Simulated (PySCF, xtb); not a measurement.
B(H)3(MeCN) (C2H6BN), SMILES B.CC#N (of its parts, which are bonded in the computed structure), neutral, multiplicity 1.

Geometry optimised at ωB97X-D3(BJ)/def2-SVP.

Computed with C-PCM-M06-2X/def2-SVP (PySCF 2.14.0).

The values are the electrostatic part of the solvation free energy, E(continuum) − E(gas) at the gas-phase geometry, in a cavity of scaled van der Waals radii (PySCF's table); cavitation and dispersion terms are not included. In vacuum the orbital gap is 9.56 eV. The dipole moment in vacuum is 7.51 D.

Computed values in water (ε = 78.36), benzene (ε = 2.27), 1-octanol (ε = 9.86):
```
solvent        ε  ΔG(elec) (kcal/mol)  dipole (D)  gap (eV)
---------  -----  -------------------  ----------  --------
water      78.36                -11.4        9.36     10.61
benzene     2.27                 -5.9        8.48     10.11
1-octanol   9.86                -10.2        9.17     10.50
```

For comparison, GFN2-xTB/ALPB(water) (xtb, at the GFN2-xTB geometry, all terms of that model) gives -9.5 kcal/mol.
